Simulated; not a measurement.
Reactions of C$_{2}$H$_{6}$GeOSi (`C#C[O][GeH2][SiH3]`).

Program: an electronic-structure code. Geometries: PBE0-D4/def2-TZVP. ΔE: electronic, gas phase. CBS: MP2 limit from def2 TZ/QZ plus the TZ coupled-cluster correction, frozen cores. This one scheme is used for every species, atoms too. DFT in def2-TZVPP. Open shells (•) are unrestricted, without spin–orbit coupling. Spin–orbit coupling would lower the free atoms: a little for C, O, Si; clearly for Ge. Elements past krypton have def2 core potentials. For Ge, In outer-core shells are correlated without core-valence functions, so the limit isn't a true one: a few kJ/mol of doubt a bond, and 10 to 20 or more in all where bonds break to atoms. Scalar relativity is left out up to krypton. Each species was taken in one conformer, which may not be the lowest.

| reaction | CCSD(T)/CBS(def2) (kJ/mol) |
| --- | --- |
| `C#C[O][GeH2][SiH3]` → `[SiH3]C#C[O][GeH3]` | -30 |
| `C#C[O][GeH2][SiH3]` → 2 C• + Ge• + 6 H• + O• + Si• | ? |
| `C#C[O][GeH2][SiH3]` + `C[O][In]([OH])[SH]` → `[OH][In]([SH])[O][SiH3]` + `C#C[O][GeH2][CH3]` | ? |
| `C#C[O][GeH2][SiH3]` → `C#CO[SiH3]` + `[GeH2]` | 136 |
| `C#C[O][GeH2][SiH3]` + `C[Si](F)(F)Cl` → `C#C[O][GeH2][CH3]` + `F[Si](F)([SiH3])Cl` | ? |
| `C#C[O][GeH2][SiH3]` + CH₃NH₂ → `C[NH][GeH2][SiH3]` + `C#CO` | 43 |
| `C#C[O][GeH2][SiH3]` + `N=CO` → `C#C/N=C/O` + `[OH][GeH2][SiH3]` | -26 |
| `C#C[O][GeH2][SiH3]` + H₂ → `[SiH3][GeH3]` + `C#CO` | 19 |
| `C#C[O][GeH2][SiH3]` + `F[SiH3]` → `F[SiH2][GeH2][SiH3]` + `C#CO` | 23 |
| `C#C[O][GeH2][SiH3]` + `CCN` → `C#CCCN` + `[OH][GeH2][SiH3]` | -58 |

Fill in the missing values. (Best estimate.)

The program gave: `C#C[O][GeH2][SiH3]` → 2 C• + Ge• + 6 H• + O• + Si•: +3793.2 kJ/mol; `C#C[O][GeH2][SiH3]` + `C[O][In]([OH])[SH]` → `[OH][In]([SH])[O][SiH3]` + `C#C[O][GeH2][CH3]`: -196.9 kJ/mol; `C#C[O][GeH2][SiH3]` + `C[Si](F)(F)Cl` → `C#C[O][GeH2][CH3]` + `F[Si](F)([SiH3])Cl`: +38.8 kJ/mol.

Largest T1 diagnostic: 0.016, for `C[O][In]([OH])[SH]`.

Wall-clock times of runs on species here (2 to 13 atoms): PBE0-D4/def2-TZVPP single point (21 runs), 0.05 to 4.9 s each on 2 to 4 threads; CCSD(T)/def2-TZVPP single point (21 runs), 0.1 s to 5.3 min each on 2 to 4 threads, plus one NVIDIA H100 GPU for one of the runs. They ran on various AMD EPYC, Arm Neoverse and Intel Xeon processors (where recorded). Some hosts and some GPUs were shared, so the times are rough. The program was a development build.
